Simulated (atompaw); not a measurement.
# Building the PAW (atompaw) potential for ruthenium (Ru) (PBE, non-relativistic).

atompaw 4.2.0.5 input, output lines left out:

```
Ru 44
GGA-PBE loggrid 1500 logderivrange -8 5 326
5 5 4 0 0 0
5 0 0.5
5 1 0
4 2 7
0 0 0
c
c
c
v
v
c
c
v
v
c
v
2
2.10 1.75 2.00 1.90
n
n
y
1.45
n
custom rrkj gramschmidtortho besselshape
3 0 troulliermartins
1.15
2.10
1.25
1.90
2.10
1.90
```

All-electron outer shells of the reference configuration (PBE, non-relativistic, ld1.x):

| shell | level (eV) | outermost node (bohr) | outermost maximum (bohr) |
| --- | --- | --- | --- |
| 3d | -280.50 | – | 0.30 |
| 4s | -74.96 | 0.49 | 0.94 |
| 4p | -48.74 | 0.49 | 0.99 |
| 4d | -8.97 | 0.48 | 1.21 |
| 5s | -6.80 | 1.27 | 2.76 |
| 5p | -3.31 | 1.42 | 3.64 |

Question: Does the generator finish with these settings?

Answer: Yes, a potential is produced.

Question: Estimate the cutoffs (Ry, on a coarse ladder) from which the occupation-weighted sum of valence levels, in a spherical-Bessel basis at the reference potential, stays within 10 and 1 mRy of its value at 400 Ry.

Answer: 50 Ry and 100 Ry.

Question: Does the potential have ghost states?

Answer: No extra level below or beside the all-electron valence levels (s, p, d, f tested).

Question: Is the overlap operator S = 1 + Σ q|β⟩⟨β| positive definite (Bessel basis up to 400 Ry)?

Answer: Yes: its lowest eigenvalue is 0.08 (s channel).

Time and hardware: the atompaw run behind this took 0.51 s on one thread (processor not recorded).
